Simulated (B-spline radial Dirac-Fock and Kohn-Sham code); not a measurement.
**Binding energies of Bh⁸²⁺ at several levels of theory**

System: the Bh⁸²⁺ ion in the configuration [Ar] 3d7 (predicted ground configuration).

The density-functional columns are spherical, spin-unpolarised Dirac-Kohn-Sham results without Breit or QED terms: −ε is minus the orbital energy of the initial state and ΔSCF the difference of two total energies. The reference in the last column comes from multi-electron Dirac-Fock with separately optimised hole states, Breit and Lamb-shift corrections added in first order. All numbers are from an atomic code on a B-spline grid, in eV; a selection of levels is shown. For the 1s level of heavy atoms much of the gap between ΔSCF and the reference is the Breit and QED part, -1268.6 eV here; for other levels the error of the functional can be larger.

```csv
level,LDA −ε,LDA ΔSCF,Dirac-Fock
1s,175921.2,176995.4,175697.7
2s,40225.2,40480.6,40433.1
2p1/2,39347.6,39676.4,39440.2
2p3/2,30893.5,31132.6,31080.8
3s,14984.1,15087.3,15116.2
3p1/2,14598.8,14710.4,14685.8
3p3/2,12428.8,12522.7,12530.0
3d,11628.8,11736.0,11722.3
```

Values without a named source are computed, but for edge energies of neutral atoms, which are taken from tables.
